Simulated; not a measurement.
Consider the redistribution: `[F][GaH][ZnH]` + `O[SiH2][SiH2]O[SiH3]` → `[F][GaH][O][SiH3]` + `O[SiH2][SiH2][ZnH]`.

Isolated molecules relaxed with PBE0-D4/def2-TZVP; ΔE leaves out vibrations. CBS: MP2 limit from def2 TZ/QZ plus the TZ coupled-cluster correction, frozen cores. DFT in def2-TZVPP. B3LYP here is the variant with VWN-RPA as its local correlation; programs differ in this. For Ga outer-core shells are correlated without core-valence functions, which leaves a few kJ/mol of doubt a bond. Scalar relativity is left out up to krypton. One conformer a species, not always the lowest.

```
          level  ΔE (kcal/mol)  difference from CCSD(T)/CBS
    LDA (SPW92)            6.2                         -1.7
      revPBE-D4            6.6                         -1.3
        BLYP-D4            9.7                          1.8
       BHLYP-D4           11.1                          3.2
        ωB97X-V            7.9                          0.0
       PBE-QIDH            6.0                         -1.9
          B3LYP            9.5                          1.6
    HF/def2-SVP            6.7                         -1.2
  CCSD/def2-SVP            2.9                         -5.0
CCSD/def2-TZVPP            6.9                         -1.0
    CCSD(T)/CBS            7.9                            0
```

Largest T1 diagnostic among the species: 0.016.

Leaving LDA and LC-ωPBE aside and taking each functional with its dispersion term where it has one, the values spread over 5.0 kcal/mol, from PBE-QIDH to BHLYP-D4. From BLYP to BHLYP (50 % exact exchange), in def2-TZVPP and without D4, ΔE moves by +1.6 kcal/mol.

Wall times of runs on species here (5 to 13 atoms): BLYP-D4/def2-TZVPP single point (4 runs), 1.8 to 3.3 s each on 2 to 4 threads; CCSD(T)/def2-TZVPP single point (2 runs), 3.7 s to 6 min each on 2 to 4 threads, plus one NVIDIA H100 GPU for one of the runs. They ran on various AMD EPYC and Arm Neoverse processors. The hosts and some GPUs were shared, so the times are rough. The program was a development build.
